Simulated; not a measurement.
The same path of GeH4O + H2 (8 atoms, charge 0, multiplicity 1) was run twice with different band settings. Lost on the way: Ge1–O2, H7–H8. Made: Ge1–H7, O2–H8.

Computed with an electronic-structure code, RKS B3LYP-D4/def2-SVP.

Relaxed end points:

```xyz
8
Properties=species:S:1:pos:R:3
Ge -0.321 0.486 -0.238
O 0.153 -0.058 1.408
H -0.604 -0.315 1.952
H 1.007 0.874 -0.901
H -1.272 1.701 -0.138
H -1.020 -0.663 -1.003
H 1.568 -2.798 2.126
H 1.296 -2.112 1.932
```

```xyz
8
Properties=species:S:1:pos:R:3
Ge 0.370 0.106 -0.419
O -0.543 -0.780 2.522
H -0.926 -1.574 2.122
H 0.865 0.450 -1.841
H 0.215 1.399 0.392
H -0.973 -0.636 -0.538
H 1.417 -0.820 0.232
H 0.380 -1.029 2.668
```

Common settings: movable images 9; climbing image yes; spring 5.0 eV/Å²; optimiser quadratic models (default); force threshold 0.05 eV/Å; iteration limit 60; end points relaxed.

| run | start path |
| --- | --- |
| 1 | through a guess of the saddle point |
| 2 | straight line |

**Question.** What does each run give, and how far can it be trusted?

**Answer.** Run 1: converged after 34 iterations, highest image 1.900 eV above the first end. The profile has 2 maxima (images 5, 8) with wells between them (image 7): this band takes more than one step, which may be the mechanism or a detour left from its start path. Neighbouring images differ by up to 1.8 eV, so the band resolves the path poorly. A vibrational analysis at the climbing image gives one clearly imaginary mode, 1369i cm⁻¹: a first-order saddle point.
Run 2: converged after 31 iterations, highest image 1.900 eV above the first end. Neighbouring images differ by up to 1.8 eV, so the band resolves the path poorly. Another band between the same ends (9 images) ends at a top of the same energy, where a vibrational analysis finds 1 clearly imaginary mode.
The orbitals stay closed-shell, which can raise the energy where a bond breaks towards radicals; this wasn't checked here.

Wall times: B3LYP-D4/def2-SVP relaxation (2 runs, 8 atoms), 18 to 35 s each; B3LYP-D4/def2-SVP vibrational analysis, 66 s; B3LYP-D4/def2-SVP path search (2 runs, 8 atoms), 8.6 to 8.9 min each. They ran on one thread of Arm Neoverse V2. Launch command: `dft run input.yaml --threads 1 --pin off --max-ram 2048MiB --backend cpu --events-out ev --progress --plain --runs-dir out`. The times give a sense of scale, and aren't a controlled comparison. The hosts were shared, and the program was a development build.
